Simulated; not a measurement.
Input:

Input:
```yaml
crystal:
  periodic: [false, false, false]
  atoms:
    - {symbol: Mo, position_ang: [0.10434019, -0.33647491, 0.07782385]}
    - {symbol: O, position_ang: [1.77489818, -0.50911128, -0.07707469]}
    - {symbol: O, position_ang: [-0.42476405, -0.80091449, 1.61043777]}
    - {symbol: Cl, position_ang: [-0.89313888, 1.44777367, -0.91385331]}
basis:
  gaussian:
    orbitals: STO-3G
magnetization: {spin_polarized: true, initial_magnetization: 1}
correlation: {method: ccsd_t, electrons: outside_noble_gas}
```

Task: Predict the final energy.

Result: -4538.69324 Eh (CCSD(T)/STO-3G). The basis has 46 functions.

The spin state was set by rule; other spins were not relaxed.

The determinant is spin-contaminated: <S^2> is 1.61 against 0.75 for a pure state. It is a local UHF minimum (-4538.3658 Eh), not the lowest one found (-4538.3975 Eh, <S^2> 2.00), and the result holds for this reference. The T1 diagnostic is 0.097, so a single-reference treatment is doubtful here.
